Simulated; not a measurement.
Values are calculated unless marked as measured or tabulated.
Removal energies from the hassium ion Hs6+, [Rn] 5f14 6d2, by Delta-SCF beside the eigenvalue of the level emptied. Level of theory: scalar-relativistic Kohn-Sham, PBE, spin-polarised, spherical densities, finite nucleus; Fermi nuclear charge, rms radius of each element as measured or else 0.836 A^(1/3) + 0.57 fm (a radial shooting solver on a logarithmic mesh with Libxc functionals). Open shells are filled with parallel spins first.

\begin{tabular}{lrrr}
removed from & final configuration & Delta-SCF (eV) & -eigenvalue (eV) \\ \hline
6d & [Rn] 5f14 6d1 & 77.146 & 70.589 \\
6p & [Hg] 5f14 6p5 6d2 & 124.85 & 116.84 \\
5f & [Rn] 5f13 6d2 & 126.50 & 115.35 \\
6s & [Xe] 4f14 5d10 5f14 6s1 6p6 6d2 & 185.62 & 176.34 \\
\end{tabular}

Run times: 5 timed runs behind this took 0.45 to 0.46 s of wall time each (median 0.46 s), on one thread (processor not recorded).
